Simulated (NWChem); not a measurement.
```csv
,SMILES,formula,geometry optimised at
A,C/C=C\F,C3H5F,PBE-D3(BJ)/def2-SVP
B,COC=C(F)F,C3H4F2O,PBE-D3(BJ)/def2-SVP
C,[GeH3][Te]Br,GeH3TeBr,PBE0/def2-SVP
D,[AsH2][SnH3],SnAsH5,PBE0/def2-SVP
```

Question: Rank by dipole moment, lowest first, as NWChem gives it at PBE/def2-SVP; def2 core potentials past Kr. Flexible species stand in one conformer each, which need not be the lowest.

Answer: D (0.40 D), A (1.17 D), C (1.91 D), B (2.24 D)
